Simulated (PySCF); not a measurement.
C4H10BN, SMILES CC1CB(N)C1. Heavy atoms are numbered as in [CH3:1][CH:2]1[CH2:3][B:4]([NH2:5])[CH2:6]1. Hydrogens are named by the atom that carries them.

Geometry optimised at B3LYP-D3(BJ)/def2-SVP. The structure was generated by enumeration, and PubChem lists no compound with its InChIKey, so it may never have been made. One conformer was computed; it need not be the lowest.

All values below come from PBE/def2-TZVP (PySCF).

Atomic charges (e), one atom of each kind:

| atom | Mulliken | meta-Löwdin | Löwdin |
|---|---|---|---|
| C1 (CH3) | -0.35 | -0.34 | -0.31 |
| C2 (CH) | -0.02 | -0.04 | -0.23 |
| C3 (CH2) | -0.28 | -0.35 | -0.16 |
| B4 | 0.12 | 0.15 | -0.68 |
| N5 (NH2) | -0.41 | -0.42 | 0.08 |
| H on C1 | 0.11 | 0.11 | 0.12 |
| H on C2 | 0.07 | 0.10 | 0.15 |
| H on C3 | 0.09 | 0.12 | 0.16 |
| H on N5 | 0.23 | 0.24 | 0.18 |

Computed Mayer and Wiberg (Löwdin basis) orders of the bonds:
```csv
bond,Mayer,Wiberg
C1–C2,0.97,1.27
C2–C3,1.00,1.07
C3–B4,1.02,1.16
B4–N5,1.45,1.89
C2–C6,1.00,1.07
B4–C6,1.02,1.16
```
